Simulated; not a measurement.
Results of a calculation; reference values are marked as such.
Kinetic energies: the exact non-interacting value of the Kohn-Sham orbitals and orbital-free approximations, as 100 (|E| - |E exact|)/|E exact|, negative where the magnitude is too small. Species: Re [Xe] 4f14 5d5 6s2; Rf2+ [Rn] 5f14 7s2; As3+ [Ar] 3d10 4s2; In2+ [Kr] 4d10 5s1; Ru3+ [Kr] 4d5. Code: a radial shooting solver on a logarithmic mesh with Libxc functionals. Model: non-relativistic Kohn-Sham, exchange-only B88, spin-polarised, spherical densities, point nucleus. Every spin shell is full or empty, so the densities are truly spherical. Functionals are evaluated on that one density, not self-consistently.

| functional | Re | Rf2+ | As3+ | In2+ | Ru3+ |
|---|---|---|---|---|---|
| exact (hartree) | 15785.0 | 34336.1 | 2232.37 | 5739.38 | 4439.75 |
| Thomas-Fermi | -4.75 | -4.23 | -6.10 | -5.32 | -5.49 |
| TF + vW | +31.46 | +28.17 | +41.73 | +36.52 | +37.91 |
| TF + vW/5 | +2.49 | +2.25 | +3.46 | +3.05 | +3.19 |
| LC94 | -0.02 | +0.04 | -0.03 | +0.08 | +0.08 |
| revAPBEK | +0.16 | +0.18 | +0.28 | +0.31 | +0.33 |
| Perdew 92 | -0.72 | -0.62 | -0.78 | -0.66 | -0.66 |
| Pearson | -0.89 | -0.76 | -1.17 | -0.92 | -0.95 |
| LKT | +16.28 | +14.43 | +22.57 | +19.35 | +20.20 |
| DePristo-Kress | -0.23 | -0.19 | -0.13 | -0.08 | -0.06 |
| Ernzerhof | -0.51 | -0.45 | -0.42 | -0.39 | -0.37 |

Time and hardware: 5 timed runs behind this took 0.18 to 0.39 s of wall time each (median 0.23 s), on one thread (processor not recorded).
